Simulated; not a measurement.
Reaction (cleavage of the B–As bond): `B[AsH]C[SiH3]` + `CN[SiH2]Cl` → `BN(C)[SiH2]Cl` + `[SiH3]C[AsH2]`

Computed with an electronic-structure code on PBE0-D4/def2-TZVP structures; ΔE is electronic, products minus reactants. CCSD(T)/CBS adds triple-zeta CCSD(T) − MP2 to the extrapolated MP2 energy (def2 sets, frozen cores). DFT in def2-TZVPP. For As outer-core shells are correlated without core-valence functions, which leaves a few kJ/mol of doubt a bond. Scalar relativity is left out up to krypton. One conformer a species, not always the lowest.

(1) Is it downhill or uphill in electronic energy at CCSD(T)/CBS, and by how much? (Estimate.)

(2) What do these levels give: PBE0-D4, r2SCAN, PBE0, MP2/def2-TZVPP, MP2/def2-QZVPP, HF/CBS(def2)? (Best estimate.)

Largest T1 diagnostic among the species: 0.014.

## Answers

(1) Computed: Downhill: ΔE = -113.0 kJ/mol.

(2) The program gave: PBE0-D4 -110.6, r2SCAN -111.6, PBE0 -109.9, MP2/def2-TZVPP -116.3, MP2/def2-QZVPP -114.6, HF/CBS(def2) -115.9 kJ/mol.

Wall-clock times of runs on species here: PBE0-D4/def2-TZVP vibrational analysis (3 runs), 2.5 to 3.5 min each. They ran on 2 to 4 threads of Arm Neoverse V1 or Intel Xeon Platinum 8259CL (where recorded). Some shared hosts; development build.
